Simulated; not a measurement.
Consider the formal exchange of groups at the Se–B bond: `C[Se]B(F)F` + `ClBCl` → `C[Se]B(Cl)Cl` + `FBF`.

Gas-phase electronic energies from the program, PBE0-D4/def2-TZVP geometries. CBS: MP2 limit from def2 TZ/QZ plus the TZ coupled-cluster correction, frozen cores. This one scheme is used for every species. Functionals use def2-TZVPP. B3LYP here is the variant with VWN-RPA as its local correlation; programs differ in this. For Se outer-core shells are correlated without core-valence functions, which leaves a few kJ/mol of doubt a bond. Scalar relativity is left out up to krypton. Each species was taken in one conformer, which may not be the lowest.

```csv
level,ΔE (kJ/mol),difference from CCSD(T)/CBS
PBE-D4,-17.5,1.9
B3LYP-D4,-16.3,3.1
BLYP,-9.0,10.4
r2SCAN,-13.4,6.0
PBE0,-12.6,6.8
LC-ωPBE,-10.9,8.5
RPA@PBE/def2-TZVPP,-15.2,4.2
SCS-MP2/def2-TZVPP,-19.8,-0.4
MP2/def2-QZVPP,-25.9,-6.5
SCS-MP2/def2-QZVPP,-21.2,-1.8
CCSD(T)/CBS,-19.4,0
```

Largest T1 diagnostic among the species: 0.013.

The D4 term adds −7.1 kJ/mol with B3LYP and −3.8 kJ/mol with PBE0; it sums over pairs of atoms, weighted by their polarisabilities, and B3LYP, whose exchange is more repulsive, gets the larger term. In def2-TZVPP, CCSD(T) changes the Hartree–Fock value by −12.6 kJ/mol (the triples alone add −2.9 kJ/mol) and MP2 changes it by −20.3 kJ/mol. At CCSD(T), def2-SVP lies +3.8 kJ/mol from the extrapolated value and def2-TZVPP +2.8 kJ/mol.

CCSD(T)/CBS has its own doubt, a few kJ/mol and more with outer-core shells, so smaller differences from it don't rank the levels.

Wall-clock times of runs on species here (4 to 8 atoms): PBE-D4/def2-TZVPP single point (4 runs), 0.75 to 2.1 s each on 2 to 4 threads; B3LYP-D4/def2-TZVPP single point (4 runs), 0.85 to 4.5 s each on 2 to 4 threads; MP2/def2-QZVPP single point (2 runs), 17 s each on 4 threads; CCSD(T)/def2-TZVPP single point (4 runs), 3.9 s to 2.3 min each on 2 to 4 threads. They ran on various AMD EPYC and Arm Neoverse processors (where recorded). Some hosts were shared, and the program was a development build.
